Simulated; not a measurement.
Species: the nobelium ion No63+. Configuration: [Kr] 4d3. Method: scalar-relativistic Kohn-Sham, BLYP, spin-polarised, spherical densities, finite nucleus; open shells are filled with parallel spins first (spin-orbit coupling, left out, can overturn this in heavy ions); Fermi nuclear charge, rms radius 5.9 fm (estimated from 0.836 A^(1/3) + 0.57 fm); computed with a radial shooting solver on a logarithmic mesh with Libxc functionals.

Normalised radial functions P(r) = r R(r), r in bohr:

| r | 4d down |
|---|---|
| 0.0006267 | 0.0000 |
| 0.000891 | 0.0001 |
| 0.001267 | 0.0002 |
| 0.001816 | 0.0006 |
| 0.002582 | 0.0014 |
| 0.003672 | 0.0036 |
| 0.005263 | 0.0090 |
| 0.007483 | 0.0220 |
| 0.01073 | 0.0539 |
| 0.01525 | 0.1244 |
| 0.02169 | 0.2714 |
| 0.03108 | 0.5513 |
| 0.0442 | 0.9654 |
| 0.06335 | 1.3822 |
| 0.09007 | 1.3443 |
| 0.1281 | 0.3500 |
| 0.1836 | -1.3749 |
| 0.261 | -2.2354 |
| 0.3712 | -1.4364 |
| 0.532 | -0.3478 |
| 0.7564 | -0.0261 |

4d down (empty): eigenvalue -4222.5 eV, 1 radial node at r = 0.138 bohr, <r> = 0.265 bohr, 90 % of the charge inside 0.385 bohr.

The calculation behind this took 0.25 s of wall time on one thread (processor not recorded).
